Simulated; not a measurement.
Reactions of `[CH3][Al]([OH])[C](=N)Cl`.

Program: an electronic-structure code. Geometries: PBE0-D4/def2-TZVP. ΔE: electronic, gas phase. CCSD(T)/CBS is the MP2 limit (def2-TZVPP, def2-QZVPP) plus CCSD(T) − MP2 in def2-TZVPP, frozen cores. This one scheme is used for every species, atoms too. Functionals use def2-TZVPP. Open shells (•) are unrestricted, without spin–orbit coupling. Spin–orbit coupling would lower the free atoms: a little for Al, C, Cl, O. Bonds to Se are less sure, by a few kJ/mol each and by 10 to 20 or more in all where they break to atoms, as the def2 sets lack core-valence functions. Scalar relativity is left out up to krypton. One conformer a species, not always the lowest.

```
                                                                   reaction  CCSD/CBS(def2) (kcal/mol)  PBE0-D4 (kcal/mol)  CCSD(T)/CBS(def2) (kcal/mol)
   `[CH3][Al]([OH])[C](=N)Cl` + `OCO` → `[CH3][Al]([OH])[OH]` + `N=C(Cl)CO`                      -39.9               -38.1                         -39.4
         `[CH3][Al]([OH])[C](=N)Cl` + NH₃ → `[CH3][Al]([OH])[C](=N)N` + HCl                       -2.7                -3.8                          -2.0
     `[CH3][Al]([OH])[C](=N)Cl` + SiH₄ → `N=C([SiH3])Cl` + `[CH3][AlH][OH]`                        5.8                 6.0                           6.0
  `[CH3][Al]([OH])[C](=N)Cl` + `CON` → `[CH3][Al]([NH2])[OH]` + `COC(=N)Cl`                      -63.2               -61.6                         -62.4
             `[CH3][Al]([OH])[C](=N)Cl` → Al• + 2 C• + Cl• + 5 H• + N• + O•                      968.8               989.4                         988.7
`[CH3][Al]([OH])[C](=N)Cl` + silanol → `[CH3][Al]([OH])[O][SiH3]` + `N=CCl`                      -34.4               -31.6                         -33.0
      `[CH3][Al]([OH])[C](=N)Cl` + H₂Se → `N=C(Cl)[SeH]` + `[CH3][AlH][OH]`                       16.3                14.8                          16.0
```

Largest T1 diagnostic: 0.018, for Al•.

Wall-clock times of runs on species here (2 to 13 atoms): PBE0-D4/def2-TZVPP single point (18 runs), 0.2 to 8.6 s each; PBE0-D4/def2-TZVP relaxation (18 runs), 0.65 s to 1.9 min each; MP2/def2-QZVPP single point (11 runs), 4.3 to 51 s each; PBE0-D4/def2-TZVP vibrational analysis (17 runs), 1.5 s to 4.2 min each. They ran on 2 to 4 threads of various AMD EPYC, Arm Neoverse and Intel Xeon processors (where recorded). Some hosts were shared, so the times are rough. The program was a development build.
